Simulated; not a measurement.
Alkyl boronic acid: binding per atom (eV) at several levels, gas phase, relaxed structures. Binding counts from free atoms in the multiplicity of their measured ground term, without zero-point energy. The structures are stationary points that may keep the symmetry of their start. Correlated methods freeze inner cores and use unrestricted references for open shells.

```tsv
species	state	geometry	HF/6-31G	PBE-D4/def2-TZVP	B3LYP-D4/6-31G	PBE0-D4/def2-SVP	PBE0-D4/def2-TZVP	MP2/def2-SVP
CCCCCCCCB(O)O	singlet	PBE0-D4/def2-SVP	3.05	4.33	4.17	4.33	4.28	4.14
CCCCCCCCCCB(O)O	singlet	PBE-D4/def2-SVP	3.06	4.33	4.17	4.33	4.28	4.14
CCCCCCCCCCCCCCB(O)O	singlet	r2SCAN-D4/def2-SVP	3.07	4.33	4.18	4.33	4.28	4.14
```

Timing: 38 timed runs behind this took 1.7 s to 3.3 min of wall time each (median 19 s), on 2 to 4 threads of various AMD EPYC and Arm Neoverse processors, plus one NVIDIA H100 GPU for 13 of the runs. Shared hosts and GPUs; development build.
